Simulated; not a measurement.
Species: the californium ion Cf3+. Configuration: [Rn] 5f9.

All-electron calculation, scalar-relativistic Kohn-Sham, BLYP, spin-unpolarised, spherical densities, point nucleus. Program: a radial shooting solver on a logarithmic mesh with Libxc functionals.

Energy parts (Ry):
total: -65890.9852
kinetic: 80041.6156
electron-nucleus: -168950.8244
Hartree: 24079.5608
exchange-correlation: -1061.3371

Orbitals (lengths in bohr, moments of r in powers of bohr):
orbital  occ.  eigenvalue (Ry)   <1/r>
1s          2        -9986.765   139.0
2s          2        -1915.624   32.76
2p          6        -1550.701   26.21
3s          2        -494.8485   11.98
3p          6        -395.1606   10.17
3d         10        -317.6986   9.355
4s          2        -132.1871   5.244
4p          6        -99.75496   4.520
4d         10        -70.26805   4.080
4f         14        -40.06669   3.741
5s          2        -31.78967   2.415
5p          6        -21.46310   2.056
5d         10        -11.46953   1.725
5f          9         -2.39918   1.178
6s          2         -6.21958   1.032
6p          6         -3.76646  0.8066

The highest occupied level is 5f at -32.642 eV. For comparison, the ionisation energy in NIST's Atomic Spectra Database is 37.7 eV (semi-empirical). In exact Kohn-Sham theory the highest level is minus the ionisation energy, but local and semilocal functionals leave it too shallow, through self-interaction and a potential that decays too fast; potentials with the right tail come closer. The density falls to 0.001 e/bohr^3 at r = 3.39 bohr.

Beside tabulated values, note that spin-unpolarised runs miss the spin-polarisation part of the exchange energy of open shells, and scalar-relativistic runs lack spin-orbit coupling.

Timing: the calculation behind this took 0.11 s (wall time) on one thread (processor not recorded).
